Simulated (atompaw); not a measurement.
## How hard is this plutonium PAW (atompaw) potential?

```json
{
  "Element": "Pu (Z = 94)",
  "Generator": "atompaw 4.2.0.5",
  "Type": "PAW",
  "Functional": "PBE",
  "Relativity": "scalar-relativistic",
  "Frozen core": "[Xe] 4f14 5d10",
  "Valence charge": "16",
  "Reference configuration": "5f6 6s2 6p6 6d0 7s1 7p1",
  "Partial waves": "6s (bound): rc 2.65 bohr; 7s (bound): rc 3.00 bohr; 6p (bound): rc 2.55 bohr; 7p (bound): rc 2.90 bohr; 6d (bound, empty): rc 3.00 bohr; 6d channel at 0.55 Ry: rc 3.00 bohr; 5f (bound): rc 1.95 bohr; 5f channel at 3.15 Ry: rc 3.00 bohr",
  "Local potential": "vpsmatchnc scheme with l = 4 at 0.5 Ry, radius 2.40 bohr",
  "Core correction": "smooth core density matched at 2.85 bohr",
  "Augmentation charge": "besselshape compensation charge, radius 2.95 bohr; PAW radius 3.00 bohr; waves and projectors: custom polynom2 7 10 vanderbiltortho"
}
```

The pseudo-atom Hamiltonian at the reference potential is diagonalised in spherical Bessel functions j_l(qr) that vanish at 20 bohr, with q² up to the cutoff. All-electron valence levels (Ry): 6s -3.7172, 7s -0.3523, 6p -1.7595, 7p -0.1228, 6d -0.1798, 5f -0.2558.

Task: How do the lowest levels (Ry) of each channel move with the cutoff, and are there ghosts?

Result:

| cutoff (Ry) | s #1 | s #2 | s #3 | p #1 | p #2 | d #1 | d #2 | f #1 | f #2 | Σ f·Δε (mRy) |
| --- | --- | --- | --- | --- | --- | --- | --- | --- | --- | --- |
| 8 | -3.7082 | -0.3520 | -0.0324 | -1.6994 | -0.1211 | -0.1676 | 0.0230 | 0.0679 | 0.1790 | 2322.2 |
| 21 | -3.7169 | -2.7697 | -0.3523 | -1.7554 | -0.1227 | -0.1793 | 0.0216 | -0.2414 | 0.0680 | 111.0 |
| 40 | -5.0322 | -3.7170 | -0.3523 | -1.7589 | -0.1228 | -0.1797 | 0.0216 | -0.2546 | 0.0678 | 10.9 |
| 70 | -5.3092 | -3.7172 | -0.3523 | -1.7593 | -0.1228 | -0.1798 | 0.0216 | -0.2549 | 0.0678 | 6.0 |
| 110 | -5.3158 | -3.7172 | -0.3523 | -1.7594 | -0.1228 | -0.1798 | 0.0216 | -0.2553 | 0.0678 | 2.7 |
| 200 | -5.3159 | -3.7172 | -0.3523 | -1.7595 | -0.1228 | -0.1798 | 0.0216 | -0.2557 | 0.0678 | 0.5 |
| 400 | -5.3159 | -3.7172 | -0.3523 | -1.7595 | -0.1228 | -0.1798 | 0.0216 | -0.2557 | 0.0678 | 0.0 |

Result: ghost states, extra bound levels that the all-electron valence spectrum of the same l lacks: s at -72.3 eV, p at -0.39 eV (a true bound ghost makes a file unfit for plane-wave use); 10 mRy is reached at 45 Ry and 1 mRy at 160 Ry.

Time and hardware: the atompaw run behind this needed 19 s of wall time on one thread (processor not recorded).
